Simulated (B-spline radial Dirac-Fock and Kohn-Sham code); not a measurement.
# Binding energies of Th⁷³⁺

System: Th⁷³⁺ in the configuration [Ne] 3s2 3p5; nuclear rms radius 5.7848 fm (A = 232).

Input of the calculation (task.json; shells as n, l, electrons):

```json
{"items": [{
  "Z": 90,
  "q": 73,
  "cfg": [[1, 0, 2], [2, 0, 2], [2, 1, 6], [3, 0, 2], [3, 1, 5]],
  "A": 232,
  "rrms": 5.7848,
  "do": ["binding"]
}]}
```

Launch: `python xray_run.py task.json out`

Calculated with a radial atomic solver, using relaxed Dirac-Fock hole states (ΔSCF) with Breit and QED corrections and a finite nucleus. Correlation and solid-state effects are left out. Energies are counted from the vacuum level. Subshells whose hole state is unreliable or did not converge are left out.

All terms are in eV, carry their sign (relaxation lowers the binding energy) and add up to the binding energy; ⟨r⟩ is the mean radius of the orbital in the initial state.

| subshell | −ε (Koopmans) | relaxation | Gaunt | retardation | QED | binding energy | ⟨r⟩ (bohr) |
| --- | --- | --- | --- | --- | --- | --- | --- |
| 1s | 116841.3 | -38.61 | -491.38 | 46.84 | -237.35 | 116120.9 | 0.014 |
| 2s | 26812.1 | -8.28 | -58.65 | 4.27 | -39.63 | 26709.8 | 0.058 |
| 2p1/2 | 26091.2 | -11.41 | -95.17 | 7.76 | -3.01 | 25989.4 | 0.047 |
| 3s | 10600.5 | -1.01 | -14.68 | 1.50 | -10.68 | 10575.6 | 0.143 |
| 3p | 9700.2 | -1.07 | -18.09 | 3.53 | -1.65 | ? | 0.148 |

Q: Which binding energy belongs in the row of 3p?

A: 9682.9 eV, the sum of the terms in that row (to rounding).

For the deepest level, K (1s), the Breit terms make up -0.383 % of the binding energy, QED -0.204 % and orbital relaxation -0.033 %.

Going to the tabulated ground configuration of the next ion removes an electron from M2,3 (3p), computed at 9682.9 eV. NIST lists 9370 ± 90 eV as the ionisation energy of this species (theoretical), -312.89 eV from the computed value. Where a p, d or f shell is open in either ion the computed value averages over both j values and all terms, while the table refers to the lowest levels; that difference holds spin-orbit splitting (largest in heavy or highly charged ions), term energies where several electrons share open shells, and correlation, and it can reach 10 % or more.
